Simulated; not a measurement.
Gas-phase electronic energies from the program, PBE0-D4/def2-TZVP geometries. CBS: MP2 limit from def2 TZ/QZ plus the TZ coupled-cluster correction, frozen cores. DFT in def2-TZVPP. For Ga outer-core shells are correlated without core-valence functions, which leaves a few kJ/mol of doubt a bond. Scalar relativity is left out up to krypton. Each species was taken in one conformer, which may not be the lowest.

`C=C([SiH3])C[SiH3]` + `[SiH3][GaH][SH]` → `[SiH3][S][GaH][SiH3]` + `C=C(C)[SiH3]`  (ligand exchange at the Si–C bond)

Problem. Is it downhill or uphill in electronic energy at CCSD(T)/CBS, and by how much? (Best estimate.)

Solution. Computed: Downhill: ΔE = -66.4 kJ/mol.

Problem. What do these levels give: r2SCAN-D4, B97M-V, revPBE, RPA@PBE/def2-TZVPP, CCSD/def2-SVP, CCSD/def2-TZVPP? (An estimate is asked.)

Solution. The calculation gave: r2SCAN-D4 -66.1, B97M-V -67.1, revPBE -67.6, RPA@PBE/def2-TZVPP -59.7, CCSD/def2-SVP -60.1, CCSD/def2-TZVPP -63.8 kJ/mol.

Problem. What do rigid-rotor, harmonic-oscillator terms from PBE0-D4/def2-TZVP frequencies (298.15 K, 1 bar) make of the CCSD(T)/CBS value? (An estimate is asked.)

Solution. The calculation gave: ΔZPE = +6.8 kJ/mol, ΔH = -58.8 kJ/mol, ΔS = 9 J/(mol·K), ΔG = -61.5 kJ/mol. Modes under 50 cm⁻¹ make the entropy rough.

Largest T1 diagnostic among the species: 0.014.

At CCSD(T), def2-SVP lies +7.5 kJ/mol from the extrapolated value and def2-TZVPP +3.2 kJ/mol. From BLYP to BHLYP (50 % exact exchange), in def2-TZVPP and without D4, ΔE moves by −3.6 kJ/mol. In def2-TZVPP, CCSD(T) changes the Hartree–Fock value by +9.6 kJ/mol (the triples alone add +0.5 kJ/mol) and MP2 changes it by +6.4 kJ/mol.

Wall-clock times of runs on species here (8 to 15 atoms): PBE0-D4/def2-TZVPP single point (4 runs), 3.7 to 5.5 s each; r2SCAN-D4/def2-TZVPP single point (4 runs), 5.5 to 6.5 s each; PBE0-D4/def2-TZVP relaxation (4 runs), 30 to 79 s each; CCSD(T)/def2-TZVPP single point (4 runs), 56 s to 10 min each. They ran on 2 to 4 threads of various Arm Neoverse and Intel Xeon processors. The hosts were shared, and the program was a development build.
